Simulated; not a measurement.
Question: Species: Np2+. Configuration: [Xe] 4f14 5d10 5f5 6p6 6d2 (not the ground configuration). All-electron calculation, Dirac Kohn-Sham, PBEsol, spin-unpolarised, spherical densities, point nucleus; open shells fill j = l - 1/2 first. Program: a radial shooting solver on a logarithmic mesh with Libxc functionals. Some entries of the table are withheld. Estimate them.

orbital  occ.  eigenvalue (eV)  r(max) (bohr)
1s1/2       2        -118918.3       0.007953
2s1/2       2        -22313.44        0.04772
2p1/2       2        -21519.36        0.03397
2p3/2       4        -17479.11        0.04304
3s1/2       2        -5664.280         0.1348
3p1/2       2        -5304.436            (1)
3p3/2       4        -4370.845            (2)
3d3/2       4              (3)            (4)
3d5/2       6              (5)            (6)
4s1/2       2        -1464.663         0.2999
4p1/2       2        -1302.291         0.2958
4p3/2       4        -1057.472         0.3306
4d3/2       4              (7)         0.3182
4d5/2       6              (8)         0.3282
4f5/2       6              (9)         0.2783
4f7/2       8             (10)         0.2827
5s1/2       2        -339.9190         0.6214
5p1/2       2        -276.4331         0.6389
5p3/2       4        -217.6664         0.7113
5d3/2       4        -125.0371         0.7670
5d5/2       6        -116.3102         0.7906
6p1/2       2         -46.7633          1.434
6p3/2       4         -36.8094          1.625
5f5/2       5         -20.2638          1.009
5f7/2       0         -19.2595          1.029
6d3/2       2             (11)          2.138
6d5/2       0             (12)          2.224

Answer: 
(1) 3p1/2 r(max) (bohr): 0.1247
(2) 3p3/2 r(max) (bohr): 0.1427
(3) 3d3/2 eigenvalue (eV): -3805.463
(4) 3d3/2 r(max) (bohr): 0.1096
(5) 3d5/2 eigenvalue (eV): -3617.255
(6) 3d5/2 r(max) (bohr): 0.1144
(7) 4d3/2 eigenvalue (eV): -800.2233
(8) 4d5/2 eigenvalue (eV): -755.3740
(9) 4f5/2 eigenvalue (eV): -416.9822
(10) 4f7/2 eigenvalue (eV): -405.1860
(11) 6d3/2 eigenvalue (eV): -15.9653
(12) 6d5/2 eigenvalue (eV): -15.1550

Cost: the calculation behind this took 0.21 s on one thread of Arm Neoverse V2. The host was shared with other jobs, which can slow a run.
